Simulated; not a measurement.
Geometry optimisation, RKS r2SCAN-D4/def2-SVP.

Input:

```yaml
crystal:
  periodic: [false, false, false]
  atoms:
    - { symbol: Ge, position_ang: [0.0, 0.0, 0.0] }
    - { symbol: Cl, position_ang: [0.0, 0.0, 2.57] }
    - { symbol: H, position_ang: [1.4616, 0.0, -0.5162] }
    - { symbol: H, position_ang: [-0.73, 1.2648, -0.5162] }
    - { symbol: H, position_ang: [-0.73, -1.2648, -0.5162] }
    - { symbol: P, position_ang: [-2.4389, 0.0, 0.8104] }
    - { symbol: H, position_ang: [-3.2053, -0.8853, 0.0071] }
    - { symbol: H, position_ang: [-2.4887, -0.4268, 2.1638] }
    - { symbol: H, position_ang: [-1.4561, 0.0, 2.0743] }
basis:
  gaussian: { orbitals: def2-SVP }
hamiltonian:
  xc: r2scan
  dispersion: d4
relax:
  f_tol: 0.15
  max_steps: 25
  restrain:
    - { distance: [0, 5], at: 2.27, k: 30.0 }
    - { distance: [8, 1], at: 1.37, k: 30.0 }
    - { distance: [0, 1], at: 3.42, k: 30.0 }
    - { distance: [8, 5], at: 2.62, k: 30.0 }
output:
  orbitals: {}
```

Command:

```bash
$ dft run input.yaml --threads 4 --pin off --max-ram 5120MiB --backend cpu --events-out ev --progress --plain --runs-dir out
```

Where does it end, and by what steps?

The run ended unconverged. The restraints hold the end off the free minimum; the threshold counts their pulls, which the force column leaves out. Restrained pairs: Ge1–P6 (2.57 → 2.29 Å), Cl2–H9 (1.54 → 1.34 Å), Ge1–Cl2 (2.57 → 3.43 Å), P6–H9 (1.60 → 2.62 Å). After 24 steps the energy has fallen by 4.439 eV (the restraints' own energy left out); H8 moved furthest, 1.86 Å.

```tsv
step	energy less start (eV)	largest force component (eV/Å)	accepted
0	0.0000	2.725	yes
1	-0.6187	2.534	yes
2	-0.8085	4.052	yes
3	-1.3504	4.075	yes
4	-2.5654	2.413	yes
5	-3.2643	0.947	yes
6	-3.6097	1.363	yes
7	-3.8474	1.249	yes
8	-3.9974	1.292	yes
9	-4.0776	1.306	yes
10	-4.1217	1.373	yes
11	-4.1536	1.461	yes
12	-4.2326	1.015	yes
13	-4.2489	1.183	yes
14	-4.2197	1.903	no
15	-4.2705	1.168	yes
16	-4.2813	1.235	yes
17	-4.3124	1.192	yes
18	-4.3353	1.360	yes
19	-4.3685	1.194	yes
20	-4.4210	1.113	yes
21	-4.4405	1.031	yes
22	-4.4042	1.609	no
23	-4.4365	1.161	yes
24	-4.4393	1.135	yes
```

```xyz
9
Properties=species:S:1:pos:R:3
Ge -0.535 -0.214 -0.222
Cl 0.365 1.176 2.783
H 0.644 -0.940 0.429
H -0.246 1.285 -0.362
H -0.781 -0.806 -1.625
P -2.373 -0.475 1.116
H -3.331 -0.295 0.072
H -2.393 -1.902 1.035
H -0.937 0.859 2.850
```

Run time: 63 s on 4 threads of Intel(R) Xeon(R) Platinum 8259CL CPU @ 2.50GHz (Skylake/Cascade Lake) (shared host), peak memory 0.2 GiB.
